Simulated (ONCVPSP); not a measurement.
Which setting gave this result? (At (Z = 85), ONCV)

Base potential:

ONCVPSP 4.0.1 input, shortened (lines: element, Z, core and valence counts, functional; n l f; lmax; l rc ep ncon nbas qcut; lloc lpopt rc5 dvloc0; l nproj debl; icmod fcfact rcfact), PBE, scalar-relativistic:

```
  At 85.00   11    4        4      upf
    1    0    2.00
    2    0    2.00
    2    1    6.00
    3    0    2.00
    3    1    6.00
    3    2   10.00
    4    0    2.00
    4    1    6.00
    4    2   10.00
    5    0    2.00
    5    1    6.00
    4    3   14.00
    5    2   10.00
    6    0    2.00
    6    1    5.00
    3
    0    1.80    0.00    4    9    2.80
    1    2.00    0.00    5    8    4.60
    2    1.85    0.00    3    8    9.00
    3    0.55    0.00    3    7   35.10
    4    2    0.35    3.00
    0    2    3.10
    1    1    1.20
    2    2    1.50
    3    1    2.00
    3    2.50    1.65
```

Cutoffs, loose and tight: the cutoffs (Ha) at which the residual kinetic energy of the hardest occupied pseudo-wave falls to 1 and 0.1 mHa per electron. They do not see the model core or the augmentation charge, which bear on the density cutoff. Test errors are all-electron minus pseudo excitation energies from the reference, over the configurations 4f14 5d10 6s2 6p4; 4f14 5d10 6s2 6p3; 4f14 5d10 6s2 6p2; 4f14 5d10 6s1 6p5; variants that change the core or the reference have their own tests.

Only the fcfact is moved:

| fcfact | cutoff, loose | cutoff, tight | bound ghosts | largest test error (meV) | median size of the test errors |
| --- | --- | --- | --- | --- | --- |
| 1.4 | 485 Ha | 533 Ha | s, p, d | -2.4 | 2.2 meV |
| 3.4 | 485 Ha | 533 Ha | s, p, d | -7.3 | 4.1 meV |
| 4.7 | 485 Ha | 533 Ha | s, p, d | -12 | 5.4 meV |
| 5.4 | 485 Ha | 533 Ha | s, p, d | -15 | 6.1 meV |
| 7.2 | 485 Ha | 533 Ha | s, p, d | -23 | 7.9 meV |

Problem. One more run gave cutoff, loose: 485 Ha; cutoff, tight: 533 Ha; bound ghosts: s, p, d; largest test error (meV): -20; median size of the test errors: 7.3 meV. Which value of the fcfact was used?

Solution. 6.6. The median size of the test errors moves one way along this sweep, from 2.2 meV at 1.4 to 7.9 meV at 7.2, which places the run between 5.4 and 7.2.

Run times: 7 timed runs behind this needed 3.5 to 3.8 s of wall time each (median 3.5 s), on one thread (processor not recorded).
